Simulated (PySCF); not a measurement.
## How methods differ on the ionisation energy of Lr⁸³⁺

Lr⁸³⁺ [Ar] 3d2 (3F) → Lr⁸⁴⁺ [Ar] 3d1 (2D), as a difference of total energies. All numbers are calculated (PySCF 2.14, scalar relativity by spin-free X2C-1e, in an even-tempered Gaussian basis (16 s from 32 bohr⁻², ratio 2.5; 13 p from 41 bohr⁻², ratio 2.5; 7 d from 41 bohr⁻², ratio 2.5; 4 f from 140 bohr⁻², ratio 2.7; 3 g from 210 bohr⁻², ratio 2.7)). Correlated levels: outer shells: [Ne] frozen; virtual orbitals above 40 to 60 times the deepest correlated orbital energy dropped. The calculations carry no spin-orbit coupling.

```csv
method,ionisation energy (eV)
UHF,11717.5
LDA,11712.6
PBE,11715.4
PBE0,11716.3
r2SCAN,11719.3
revPBE,11715.4
M06-2X,11715.1
MP2 (outer shells),11717.2
SCS-MP2 (outer shells),11717.2
```

Spin-orbit coupling is strong in these open shells (close to jj coupling). The scalar numbers leave it out and a first-order estimate fails, so it can dominate the gap to the real levels.

Breit and QED terms and the two-electron picture change are absent.

For comparison: 11910 ± 190 eV (theoretical estimate listed by NIST; NIST Atomic Spectra Database, ionization energies).
